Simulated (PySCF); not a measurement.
The aim was a calculation of C₂H₇N, charge +1, doublet, geometry from GFN2-xTB (a state made from the parent by changing its charge; the spin is typed, not shown lowest) with HF/def2-SVP run with PySCF.

The PySCF input:
```python
from pyscf import gto, scf

mol = gto.Mole()
mol.atom = '''
    C     1.21345303    0.27761551    0.17430656
    N     0.03751869   -0.26276197   -0.35002414
    C    -1.24784022   -0.03678500    0.14650277
    H     1.92869828   -0.51779860    0.43796710
    H     1.01682614    0.90235343    1.04484140
    H     1.75201387    0.86309442   -0.58857406
    H     0.12435315   -0.87090672   -1.16013127
    H    -1.73453079   -0.98553706    0.42546873
    H    -1.90726403    0.36768397   -0.63793418
    H    -1.23640431    0.63546126    1.00367526
'''
mol.basis = 'def2-svp'
mol.charge = 1
mol.verbose = 4
mol.build()

mf = scf.UHF(mol)
mf.kernel()
```

What the program printed (banner, timings and long lists left out):

```
Traceback (most recent call last):
  File "input.py", line 19, in <module>
  File "site-packages/pyscf/gto/mole.py", line 2604, in build
  File "site-packages/pyscf/gto/mole.py", line 2392, in nelec
RuntimeError: Electron number 25 and spin 0 are not consistent
Note mol.spin = 2S = Nalpha - Nbeta, not 2S+1
```

### Question
Why isn't this the intended calculation, and what should change?

### Answer
spin was left out for an open shell. The program stops before any SCF cycle: `RuntimeError: Electron number 25 and spin 0 are not consistent`. Mend: spin=1.
```diff
 mol.charge = 1
+mol.spin = 1
 mol.build()
```
The mended run converges to -133.88602 Eh.
